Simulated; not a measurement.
# Nudged elastic band run: BH$_{6}$NOS

Input:

```yaml
crystal:
  periodic: [false, false, false]
  atoms:
    - { symbol: B, position_ang: [0.175503, -0.579577, 0.204655] }
    - { symbol: "N", position_ang: [0.2619, -0.454953, 1.608044] }
    - { symbol: H, position_ang: [-0.499333, -0.137551, 2.194439] }
    - { symbol: H, position_ang: [1.035952, -0.846108, 2.125918] }
    - { symbol: H, position_ang: [1.090513, -1.097653, -0.396435] }
    - { symbol: O, position_ang: [-0.878375, -0.124256, -0.528948] }
    - { symbol: H, position_ang: [-1.534364, 0.345225, 0.005252] }
    - { symbol: S, position_ang: [-1.751648, 2.620133, 1.139109] }
    - { symbol: H, position_ang: [-1.305655, 2.81126, -0.120698] }
    - { symbol: H, position_ang: [-0.515092, 2.290979, 1.572963] }
basis:
  gaussian: { orbitals: def2-SVP }
hamiltonian:
  xc: pbe0
  dispersion: d4
neb:
  order_check: false
  images: 9
  f_tol: 0.03
  max_iterations: 60
  final_atoms:
    - { symbol: B, position_ang: [-0.19247813, 0.42309101, 0.22389629] }
    - { symbol: "N", position_ang: [0.12194924, 0.20445507, 1.8137703] }
    - { symbol: H, position_ang: [-0.74403385, 0.32969397, 2.34330195] }
    - { symbol: H, position_ang: [0.47141762, -0.73987988, 1.99026231] }
    - { symbol: H, position_ang: [0.88487023, 0.24212919, -0.34257108] }
    - { symbol: O, position_ang: [-1.24528923, -0.51292828, 0.01526876] }
    - { symbol: H, position_ang: [-1.51715563, -0.51186013, -0.9055593] }
    - { symbol: S, position_ang: [-0.61853183, 2.28471515, 0.02386172] }
    - { symbol: H, position_ang: [-1.88238929, 2.21589706, 0.50227323] }
    - { symbol: H, position_ang: [0.80104188, 0.89218585, 2.13979481] }
  initial_path:
    images:
      - { positions_ang: [[0.175503, -0.579577, 0.204655], [0.2619, -0.454953, 1.608044], [-0.499333, -0.137551, 2.194439], [1.035952, -0.846108, 2.125918], [1.090513, -1.097653, -0.396435], [-0.878375, -0.124256, -0.528948], [-1.534364, 0.345225, 0.005252], [-1.751648, 2.620133, 1.139109], [-1.305655, 2.81126, -0.120698], [-0.515092, 2.290979, 1.572963]] }
      - { positions_ang: [[0.12755442, -0.47664781, 0.16639431], [0.20204975, -0.36410864, 1.66885044], [-0.58556703, -0.14193648, 2.24764082], [1.00292194, -0.63811985, 2.18533297], [1.06280583, -0.91697573, -0.43556122], [-0.96037402, -0.09126849, -0.55882991], [-1.60381272, 0.12824201, -0.08278448], [-1.42318224, 2.50305596, 1.03809905], [-1.31702918, 2.76567041, -0.02926657], [-0.42596576, 2.05958762, 1.60442359]] }
      - { positions_ang: [[0.07960585, -0.37371862, 0.12813362], [0.14219951, -0.27326428, 1.72965688], [-0.67180105, -0.14632196, 2.30084263], [0.96989188, -0.4301317, 2.24474794], [1.03509866, -0.73629846, -0.47468743], [-1.04237303, -0.05828098, -0.58871182], [-1.67326145, -0.08874098, -0.17082097], [-1.09471647, 2.38597893, 0.93708911], [-1.32840337, 2.72008081, 0.06216486], [-0.33683952, 1.82819623, 1.63588419]] }
      - { positions_ang: [[0.03165727, -0.27078943, 0.08987292], [0.08234926, -0.18241992, 1.79046333], [-0.75803508, -0.15070744, 2.35404445], [0.93686182, -0.22214355, 2.30416291], [1.00739149, -0.55562118, -0.51381365], [-1.12437205, -0.02529347, -0.61859373], [-1.74271017, -0.30572397, -0.25885745], [-0.76625071, 2.26890189, 0.83607916], [-1.33977755, 2.67449122, 0.15359628], [-0.24771328, 1.59680485, 1.66734478]] }
      - { positions_ang: [[-0.01629131, -0.16786024, 0.05161223], [0.02249901, -0.09157556, 1.85126977], [-0.84426911, -0.15509292, 2.40724626], [0.90383176, -0.0141554, 2.36357788], [0.97968432, -0.37494391, -0.55293987], [-1.20637106, 0.00769404, -0.64847564], [-1.81215889, -0.52270696, -0.34689394], [-0.43778494, 2.15182486, 0.73506921], [-1.35115173, 2.62890163, 0.24502771], [-0.15858704, 1.36541347, 1.69880537]] }
      - { positions_ang: [[-0.06423989, -0.06493105, 0.01335154], [-0.03735124, -0.0007312, 1.91207621], [-0.93050313, -0.1594784, 2.46044808], [0.8708017, 0.19383275, 2.42299285], [0.95197715, -0.19426664, -0.59206608], [-1.28837008, 0.04068155, -0.67835754], [-1.88160762, -0.73968995, -0.43493042], [-0.10931918, 2.03474782, 0.63405926], [-1.36252592, 2.58331204, 0.33645914], [-0.0694608, 1.13402209, 1.73026597]] }
      - { positions_ang: [[-0.08988753, 0.03267336, 0.05546049], [-0.00549114, 0.04030605, 1.89241503], [-0.89320928, -0.06164393, 2.43701885], [0.79092488, 0.00709022, 2.33644674], [0.93855576, -0.10698747, -0.54216708], [-1.27975391, -0.07004041, -0.53963228], [-1.80871722, -0.69412399, -0.5290562], [-0.21116171, 2.08474129, 0.51201976], [-1.46649859, 2.50982904, 0.36962196], [0.10463974, 1.08565484, 1.81217173]] }
      - { positions_ang: [[-0.11553518, 0.13027778, 0.09756944], [0.02636895, 0.08134331, 1.87275385], [-0.85591542, 0.03619055, 2.41358963], [0.71104807, -0.1796523, 2.24990063], [0.92513438, -0.01970831, -0.49226808], [-1.27113774, -0.18076238, -0.40090702], [-1.73582682, -0.64855803, -0.62318197], [-0.31300424, 2.13473475, 0.38998025], [-1.57047127, 2.43634605, 0.40278478], [0.27874027, 1.03728759, 1.8940775]] }
      - { positions_ang: [[-0.14118283, 0.22788219, 0.13967839], [0.05822905, 0.12238056, 1.85309267], [-0.81862157, 0.13402502, 2.3901604], [0.63117125, -0.36639483, 2.16335452], [0.911713, 0.06757086, -0.44236908], [-1.26252157, -0.29148435, -0.26218176], [-1.66293643, -0.60299206, -0.71730775], [-0.41484677, 2.18472822, 0.26794074], [-1.67444394, 2.36286305, 0.4359476], [0.45284081, 0.98892034, 1.97598327]] }
      - { positions_ang: [[-0.16683048, 0.3254866, 0.18178734], [0.09008914, 0.16341782, 1.83343148], [-0.78132771, 0.23185949, 2.36673118], [0.55129443, -0.55313736, 2.07680842], [0.89829162, 0.15485003, -0.39247008], [-1.2539054, -0.40220631, -0.1234565], [-1.59004603, -0.5574261, -0.81143353], [-0.5166893, 2.23472168, 0.14590123], [-1.77841662, 2.28938006, 0.46911042], [0.62694134, 0.9405531, 2.05788904]] }
      - { positions_ang: [[-0.19247813, 0.42309101, 0.22389629], [0.12194924, 0.20445507, 1.8137703], [-0.74403385, 0.32969397, 2.34330195], [0.47141762, -0.73987988, 1.99026231], [0.88487023, 0.24212919, -0.34257108], [-1.24528923, -0.51292828, 0.01526876], [-1.51715563, -0.51186013, -0.9055593], [-0.61853183, 2.28471515, 0.02386172], [-1.88238929, 2.21589706, 0.50227323], [0.80104188, 0.89218585, 2.13979481]] }
```

Launched with:

```bash
$ dft run input.yaml --threads 2 --pin off --max-ram 3072MiB --backend cpu --events-out ev --progress --plain --runs-dir out
```

Output, in part (warnings, iteration lines):

```
NEB end point (image 0): max|allowed force component| = 2.028e-2 eV/Å (the criterion of neb.relax_end_points is 1.000e-2)
NEB end point (image 10): max|allowed force component| = 1.711e-2 eV/Å (the criterion of neb.relax_end_points is 1.000e-2)
NEB iter   1: max|band force component| = 2.801e1 eV/Å  barrier→ = 10.0682 eV  barrier← = 10.1318 eV  Δτ_max = 0.1967 Å  (279 SCF iters)
NEB iter   2: max|band force component| = 8.169e0 eV/Å  barrier→ = 4.0236 eV  barrier← = 4.0872 eV  Δτ_max = 0.2000 Å  (275 SCF iters)
NEB iter   3: max|band force component| = 5.132e0 eV/Å  barrier→ = 2.1348 eV  barrier← = 2.1984 eV  Δτ_max = 0.1983 Å  (272 SCF iters)
NEB iter   4: max|band force component| = 3.779e0 eV/Å  barrier→ = 1.4438 eV  barrier← = 1.5073 eV  Δτ_max = 0.1999 Å  (258 SCF iters)
NEB iter   5: max|band force component| = 2.122e0 eV/Å  barrier→ = 1.2989 eV  barrier← = 1.3625 eV  Δτ_max = 0.2000 Å  (255 SCF iters)
NEB iter   6: max|band force component| = 1.506e0 eV/Å  barrier→ = 1.1637 eV  barrier← = 1.2273 eV  Δτ_max = 0.2000 Å  (258 SCF iters)
NEB iter   7: max|band force component| = 8.375e-1 eV/Å  barrier→ = 1.0644 eV  barrier← = 1.1279 eV  Δτ_max = 0.2000 Å  (257 SCF iters)
NEB iter   8: max|band force component| = 2.110e0 eV/Å  barrier→ = 0.9393 eV  barrier← = 1.0029 eV  Δτ_max = 0.1001 Å  (264 SCF iters)
NEB iter   9: max|band force component| = 1.902e0 eV/Å  barrier→ = 0.6934 eV  barrier← = 0.7570 eV  Δτ_max = 0.1006 Å  (262 SCF iters)
NEB iter  10: max|band force component| = 8.031e-1 eV/Å  barrier→ = 0.7761 eV  barrier← = 0.8396 eV  Δτ_max = 0.2000 Å  (260 SCF iters)
NEB iter  11: max|band force component| = 2.261e0 eV/Å  barrier→ = 1.1554 eV  barrier← = 1.2190 eV  Δτ_max = 0.1004 Å  (262 SCF iters)
NEB iter  12: max|band force component| = 1.179e0 eV/Å  barrier→ = 1.2395 eV  barrier← = 1.3030 eV  Δτ_max = 0.1987 Å  (262 SCF iters)
NEB iter  13: max|band force component| = 2.437e0 eV/Å  barrier→ = 1.2460 eV  barrier← = 1.3096 eV  Δτ_max = 0.1013 Å  (265 SCF iters)
NEB iter  14: max|band force component| = 1.040e0 eV/Å  barrier→ = 0.8595 eV  barrier← = 0.9230 eV  Δτ_max = 0.2000 Å  (256 SCF iters)
NEB iter  15: max|band force component| = 3.083e0 eV/Å  barrier→ = 0.5910 eV  barrier← = 0.6546 eV  Δτ_max = 0.1007 Å  (256 SCF iters)
NEB iter  16: max|band force component| = 8.497e-1 eV/Å  barrier→ = 0.5717 eV  barrier← = 0.6353 eV  Δτ_max = 0.2000 Å  (246 SCF iters)
NEB iter  17: max|band force component| = 8.513e-1 eV/Å  barrier→ = 0.8978 eV  barrier← = 0.9614 eV  Δτ_max = 0.1992 Å  (259 SCF iters)
NEB iter  18: max|band force component| = 1.272e0 eV/Å  barrier→ = 1.1924 eV  barrier← = 1.2560 eV  Δτ_max = 0.0999 Å  (262 SCF iters)
NEB iter  19: max|band force component| = 5.653e-1 eV/Å  barrier→ = 1.3067 eV  barrier← = 1.3703 eV  CI = image 3  Δτ_max = 0.1995 Å  (252 SCF iters)
NEB iter  20: max|band force component| = 6.096e-1 eV/Å  barrier→ = 1.4143 eV  barrier← = 1.4779 eV  CI = image 3  Δτ_max = 0.1978 Å  (257 SCF iters)
NEB iter  21: max|band force component| = 5.580e-1 eV/Å  barrier→ = 1.2495 eV  barrier← = 1.3131 eV  CI = image 3  Δτ_max = 0.2000 Å  (257 SCF iters)
NEB iter  22: max|band force component| = 5.689e-1 eV/Å  barrier→ = 1.1645 eV  barrier← = 1.2280 eV  CI = image 3  Δτ_max = 0.1004 Å  (256 SCF iters)
NEB iter  23: max|band force component| = 3.526e-1 eV/Å  barrier→ = 1.1196 eV  barrier← = 1.1831 eV  CI = image 3  Δτ_max = 0.1987 Å  (253 SCF iters)
NEB iter  24: max|band force component| = 3.741e-1 eV/Å  barrier→ = 1.0931 eV  barrier← = 1.1567 eV  CI = image 3  Δτ_max = 0.1000 Å  (249 SCF iters)
NEB iter  25: max|band force component| = 4.150e-1 eV/Å  barrier→ = 1.0846 eV  barrier← = 1.1482 eV  CI = image 3  Δτ_max = 0.0996 Å  (254 SCF iters)
NEB iter  26: max|band force component| = 4.224e-1 eV/Å  barrier→ = 1.0781 eV  barrier← = 1.1417 eV  CI = image 3  Δτ_max = 0.0995 Å  (250 SCF iters)
NEB iter  27: max|band force component| = 4.143e-1 eV/Å  barrier→ = 1.0756 eV  barrier← = 1.1391 eV  CI = image 3  Δτ_max = 0.1965 Å  (252 SCF iters)
NEB iter  28: max|band force component| = 3.606e-1 eV/Å  barrier→ = 1.0800 eV  barrier← = 1.1435 eV  CI = image 3  Δτ_max = 0.1987 Å  (241 SCF iters)
NEB iter  29: max|band force component| = 2.402e-1 eV/Å  barrier→ = 1.0736 eV  barrier← = 1.1371 eV  CI = image 3  Δτ_max = 0.1981 Å  (251 SCF iters)
NEB iter  30: max|band force component| = 3.391e-1 eV/Å  barrier→ = 1.0738 eV  barrier← = 1.1373 eV  CI = image 3  Δτ_max = 0.0935 Å  (239 SCF iters)
NEB iter  31: max|band force component| = 1.795e-1 eV/Å  barrier→ = 1.0724 eV  barrier← = 1.1360 eV  CI = image 3  Δτ_max = 0.0804 Å  (246 SCF iters)
NEB iter  32: max|band force component| = 1.676e-1 eV/Å  barrier→ = 1.0738 eV  barrier← = 1.1374 eV  CI = image 3  Δτ_max = 0.1000 Å  (249 SCF iters)
NEB iter  33: max|band force component| = 8.614e-2 eV/Å  barrier→ = 1.0718 eV  barrier← = 1.1353 eV  CI = image 3  Δτ_max = 0.1225 Å  (239 SCF iters)
NEB iter  34: max|band force component| = 1.476e-1 eV/Å  barrier→ = 1.0708 eV  barrier← = 1.1343 eV  CI = image 3  Δτ_max = 0.0617 Å  (241 SCF iters)
NEB iter  35: max|band force component| = 1.542e-1 eV/Å  barrier→ = 1.0704 eV  barrier← = 1.1340 eV  CI = image 3  Δτ_max = 0.0614 Å  (240 SCF iters)
NEB iter  36: max|band force component| = 1.939e-1 eV/Å  barrier→ = 1.0742 eV  barrier← = 1.1378 eV  CI = image 3  Δτ_max = 0.0618 Å  (240 SCF iters)
NEB iter  37: max|band force component| = 3.032e-1 eV/Å  barrier→ = 1.0912 eV  barrier← = 1.1548 eV  CI = image 3  Δτ_max = 0.0617 Å  (240 SCF iters)
NEB iter  38: max|band force component| = 2.965e-1 eV/Å  barrier→ = 1.1026 eV  barrier← = 1.1661 eV  CI = image 3  Δτ_max = 0.0618 Å  (247 SCF iters)
NEB iter  39: max|band force component| = 5.446e-1 eV/Å  barrier→ = 1.1093 eV  barrier← = 1.1729 eV  CI = image 3  Δτ_max = 0.0620 Å  (252 SCF iters)
NEB iter  40: max|band force component| = 6.683e-1 eV/Å  barrier→ = 1.0586 eV  barrier← = 1.1221 eV  CI = image 3  Δτ_max = 0.0618 Å  (246 SCF iters)
NEB iter  41: max|band force component| = 4.329e-1 eV/Å  barrier→ = 1.0636 eV  barrier← = 1.1272 eV  CI = image 3  Δτ_max = 0.1234 Å  (235 SCF iters)
NEB iter  42: max|band force component| = 1.079e-1 eV/Å  barrier→ = 1.0732 eV  barrier← = 1.1368 eV  CI = image 3  Δτ_max = 0.0288 Å  (229 SCF iters)
NEB iter  43: max|band force component| = 8.457e-2 eV/Å  barrier→ = 1.0720 eV  barrier← = 1.1356 eV  CI = image 3  Δτ_max = 0.0314 Å  (221 SCF iters)
NEB iter  44: max|band force component| = 9.746e-2 eV/Å  barrier→ = 1.0698 eV  barrier← = 1.1334 eV  CI = image 3  Δτ_max = 0.0418 Å  (198 SCF iters)
NEB iter  45: max|band force component| = 1.790e-1 eV/Å  barrier→ = 1.0684 eV  barrier← = 1.1320 eV  CI = image 3  Δτ_max = 0.0524 Å  (209 SCF iters)
NEB iter  46: max|band force component| = 2.849e-1 eV/Å  barrier→ = 1.0676 eV  barrier← = 1.1312 eV  CI = image 3  Δτ_max = 0.0643 Å  (199 SCF iters)
NEB iter  47: max|band force component| = 5.640e-1 eV/Å  barrier→ = 1.0802 eV  barrier← = 1.1438 eV  CI = image 3  Δτ_max = 0.0815 Å  (222 SCF iters)
NEB iter  48: max|band force component| = 6.541e-1 eV/Å  barrier→ = 1.0980 eV  barrier← = 1.1615 eV  CI = image 3  Δτ_max = 0.1962 Å  (207 SCF iters)
NEB iter  49: max|band force component| = 6.677e-1 eV/Å  barrier→ = 1.1397 eV  barrier← = 1.2033 eV  CI = image 3  Δτ_max = 0.0994 Å  (224 SCF iters)
NEB iter  50: max|band force component| = 6.966e-1 eV/Å  barrier→ = 1.1412 eV  barrier← = 1.2047 eV  CI = image 3  Δτ_max = 0.1820 Å  (226 SCF iters)
NEB iter  51: max|band force component| = 1.509e0 eV/Å  barrier→ = 1.1550 eV  barrier← = 1.2186 eV  CI = image 3  Δτ_max = 0.1950 Å  (244 SCF iters)
NEB iter  52: max|band force component| = 1.019e0 eV/Å  barrier→ = 0.9853 eV  barrier← = 1.0489 eV  CI = image 3  Δτ_max = 0.1974 Å  (245 SCF iters)
NEB iter  53: max|band force component| = 2.573e0 eV/Å  barrier→ = 0.8886 eV  barrier← = 0.9522 eV  CI = image 3  Δτ_max = 0.0998 Å  (217 SCF iters)
NEB iter  54: max|band force component| = 1.125e0 eV/Å  barrier→ = 0.7664 eV  barrier← = 0.8300 eV  CI = image 3  Δτ_max = 0.1986 Å  (239 SCF iters)
NEB iter  55: max|band force component| = 1.134e0 eV/Å  barrier→ = 0.6578 eV  barrier← = 0.7213 eV  CI = image 3  Δτ_max = 0.1979 Å  (247 SCF iters)
NEB iter  56: max|band force component| = 1.106e0 eV/Å  barrier→ = 0.6940 eV  barrier← = 0.7576 eV  CI = image 3  Δτ_max = 0.1996 Å  (249 SCF iters)
NEB iter  57: max|band force component| = 1.132e0 eV/Å  barrier→ = 0.7497 eV  barrier← = 0.8132 eV  CI = image 3  Δτ_max = 0.1995 Å  (256 SCF iters)
NEB iter  58: max|band force component| = 1.116e0 eV/Å  barrier→ = 0.7967 eV  barrier← = 0.8603 eV  CI = image 3  Δτ_max = 0.1980 Å  (255 SCF iters)
NEB iter  59: max|band force component| = 1.391e0 eV/Å  barrier→ = 0.7981 eV  barrier← = 0.8617 eV  CI = image 3  Δτ_max = 0.1994 Å  (254 SCF iters)
NEB iter  60: max|band force component| = 1.215e0 eV/Å  barrier→ = 0.7200 eV  barrier← = 0.7835 eV  CI = image 3  Δτ_max = 0.1999 Å  (245 SCF iters)
Error: NEB band did not converge after 60 iterations: max|band force component| = 1.21e0 eV/Å (threshold 3.0e-2); raise `neb.max_iterations` in a new run, which can start from the last band evaluated (`neb.initial_path`, with `crystal.atoms` and `neb.final_atoms` set to its first and last images), …
```

It did not converge within its limit. The band didn't meet its force threshold, so its energies are provisional: the largest band force was still 1.21 eV/Å, and over the last iterations the top moved between 0.72 and 0.80 eV. Neighbouring images lie up to 2.4 Å apart, so the band is torn or far too coarse. The orbitals stay closed-shell, which can raise the energy where a bond breaks towards radicals; this wasn't checked here.

Final band (atoms are numbered from 1 in the order of the input):

```csv
image,path coordinate (Å),energy (kcal/mol),S8–H10 (Å),B1–S8 (Å),N2–H10 (Å)
0,0.00,0.0,1.35,3.85,2.85
1,1.33,2.2,1.35,3.81,2.38
2,2.66,3.3,1.36,3.81,2.24
3,3.99,16.6,1.47,3.32,1.57
4,6.35,-0.5,2.73,1.92,1.02
5,8.72,-0.3,3.65,1.93,1.02
6,11.08,1.3,3.73,1.93,1.02
7,13.45,0.9,3.72,1.94,1.02
8,15.82,-0.3,3.66,1.92,1.02
9,18.18,-1.0,2.85,1.92,1.02
10,20.55,-1.5,2.90,1.92,1.02
```

Time of the run: 9.4 min on 2 threads of Intel(R) Xeon(R) 6975P-C (Granite Rapids), with other jobs on the host, peak memory 0.19 GiB.
